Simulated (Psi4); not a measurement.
Here is a job for Psi4.
```
memory 2 GB

molecule {
1 1
C    -0.00357870   -0.00388384   -0.43701688
C     0.00895947    0.00972339    1.09409525
F     0.00349931    1.23991186   -0.85620868
F     1.06817651   -0.64032281   -0.84821731
F    -1.09243569   -0.62211898   -0.83068599
N     0.01827385    0.01983196    2.23153038
H     0.02663717    0.02890836    3.25282500
}

set {
  basis 6-31+g*
}

energy('svwn')
print_variables()
```

### Question
What does this run give for the number of basis functions, nuclear repulsion energy, total energy?

### Answer

```json
{
  "number_of_basis_functions": "116",
  "nuclear_repulsion_energy": "241.7269 Eh",
  "total_energy": "-428.6450 Eh"
}
```
